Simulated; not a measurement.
Reactions of GaH₄NO, SMILES `[NH2][GaH][OH]`.

Gas-phase electronic energies from the program, PBE0-D4/def2-TZVP geometries. CBS: MP2 limit from def2 TZ/QZ plus the TZ coupled-cluster correction, frozen cores. This one scheme is used for every species. Functionals use def2-TZVPP. B3LYP here is the variant with VWN-RPA as its local correlation; programs differ in this. For Ga, Ge outer-core shells are correlated without core-valence functions, which leaves a few kJ/mol of doubt a bond. Scalar relativity is left out up to krypton. Each species was taken in one conformer, which may not be the lowest. Close contacts that the SMILES don't draw, and that count in the energies: Ga···S 2.70 Å in `N[SiH](S)[GaH2]`.

| reaction | B3LYP-D4 (kcal/mol) | CCSD(T)/CBS(def2) (kcal/mol) |
| --- | --- | --- |
| `[NH2][GaH][OH]` + `[CH3][Ge]([F])([F])[Cl]` → `[OH][GaH][F]` + `[CH3][Ge]([NH2])([F])[Cl]` | -0.3 | 0.6 |
| `[NH2][GaH][OH]` + `C=C[SiH2][SiH2]F` → `[OH][GaH][SiH2]F` + `C=C[SiH2]N` | -5.6 | -3.9 |
| `[NH2][GaH][OH]` + `CC(=O)O` → `[CH3][GaH][NH2]` + `O=C(O)O` | 12.4 | 13.4 |
| `[NH2][GaH][OH]` + `C#CC=S` → `[OH][GaH][CH]=S` + `C#CN` | 23.4 | 24.5 |
| `[NH2][GaH][OH]` + `N[SiH](S)[GaH2]` → `[OH][GaH][GaH2]` + `N[SiH](N)S` | -13.4 | -11.3 |
| `[NH2][GaH][OH]` + `[GaH3]` → `[OH][GaH][GaH2]` + NH₃ | -1.6 | -0.1 |
| `[NH2][GaH][OH]` + `[OH][Ga]([F])[O][SiH3]` → `[NH2][GaH][O][SiH3]` + `[OH][Ga]([OH])[F]` | -1.9 | -1.6 |
| `[NH2][GaH][OH]` + CH₃OH → `C[O][GaH][OH]` + NH₃ | -5.4 | -4.2 |
| `[NH2][GaH][OH]` + `CC(O)F` → `CC(F)[O][GaH][NH2]` + H₂O | -1.7 | -1.9 |
| `[NH2][GaH][OH]` + `O[SiH2]OC=S` → `[NH2][GaH][O][SiH2]O` + `OC=S` | -8.3 | -7.7 |

Largest T1 diagnostic: 0.018, for `OC=S`.

Wall times of runs on species here (3 to 13 atoms): PBE0-D4/def2-TZVPP single point (29 runs), 0.2 to 10 s each on 2 to 4 threads, plus one NVIDIA H100 GPU for one of the runs; PBE0-D4/def2-TZVP vibrational analysis (28 runs), 0.8 s to 5.3 min each on 2 to 4 threads, plus one NVIDIA H100 GPU for 3 of the runs. They ran on various AMD EPYC, Arm Neoverse and Intel Xeon processors (where recorded). Some hosts and some GPUs were shared, and the program was a development build.
